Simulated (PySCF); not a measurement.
## Mayer bond orders and bond lengths

C10H20CuNOSi (singlet state).
Geometry (PBE0-D3(BJ)/def2-SVP, Å), atoms numbered from 1 in this order:
```xyz
34
C10H20CuNOSi angstrom
Cu    -0.200   -0.046    1.105
O      1.339    0.649    2.055
C      1.832    1.795    1.823
C      3.053    2.140    2.638
C      1.349    2.739    0.906
C      0.202    2.602    0.089
C     -0.172    3.792   -0.757
N     -0.552    1.526    0.049
H      2.792    2.111    3.707
H      3.822    1.369    2.478
H      3.469    3.126    2.395
H      1.893    3.680    0.829
H      0.710    4.205   -1.268
H     -0.583    4.592   -0.121
H     -0.925    3.530   -1.514
H     -1.341    1.627   -0.582
C     -0.517   -1.905    1.784
C     -1.383   -1.628    0.729
Si    -1.049   -2.146   -1.052
C     -1.859   -3.818   -1.359
C      0.810   -2.268   -1.314
C     -1.770   -0.873   -2.235
H      0.429   -2.434    1.624
H     -0.844   -1.847    2.829
H     -2.409   -1.328    0.989
H     -1.687   -4.156   -2.394
H     -1.453   -4.582   -0.678
H     -2.948   -3.767   -1.198
H      1.300   -1.298   -1.130
H      1.032   -2.568   -2.350
H      1.271   -3.014   -0.647
H     -2.833   -0.678   -2.022
H     -1.219    0.076   -2.158
H     -1.696   -1.224   -3.277
```

Bond orders from the PBE0/pcSseg-1 (pcSseg-2 on Cu) density (PySCF). Isolated species at its PBE0-D3(BJ)/def2-SVP geometry, gas phase.

**Question.** Give the Mayer order of every bond between heavy atoms, beside its length.

**Answer.** 
```
    bond  length (Å)  Mayer order
  Cu1–O2       1.938        0.329
  Cu1–N8       1.926        0.323
 Cu1–C17       2.004        0.553
 Cu1–C18       2.010        0.563
   O2–C3       1.268        1.430
   C3–C4       1.508        1.055
   C3–C5       1.402        1.327
   C5–C6       1.414        1.263
   C6–C7       1.508        1.054
   C6–N8       1.315        1.530
 C17–C18       1.393        1.463
C18–Si19       1.885        0.803
Si19–C20       1.884        0.977
Si19–C21       1.881        0.983
Si19–C22       1.881        0.982
```

By pair of heavy elements: C–Cu: all 2 within 0.02 of one another (0.553 to 0.563). C–C: lowest C6–C7 and C3–C4 (1.054, 1.508 Å), highest C17–C18 (1.463, 1.393 Å). C–Si: lowest C18–Si19 (0.803, 1.885 Å), highest Si19–C21 and Si19–C22 (0.983, 1.881 Å). Bonds named together lie within 0.004.

**Question.** And the bonds to hydrogen?

**Answer.** C–H: 0.92 to 0.96 (19 bonds); H–N: 0.91 (1 bond).

**Question.** Sum the orders of all bonds at each heavy atom with more than one neighbour.

**Answer.** Cu1 1.768, O2 1.759, C3 3.812, C4 3.908, C5 3.541, C6 3.847, C7 3.900, N8 2.760, C17 3.872, C18 3.754, Si19 3.745, C20 3.829, C21 3.824, C22 3.826. Orders between atoms that aren't bonded are not in these sums.

The Mayer order sums products of elements of PS (density times overlap matrix) between the two atoms' basis functions, so it depends on the basis set.

These values come from a run that also computed NMR shieldings. The run took 2.3 min wall, 5.1 min CPU (grids of density and orbitals included) on Intel Xeon 6975P-C, 2 threads, on a shared host, and the process peaked at 4.1 GiB of memory.
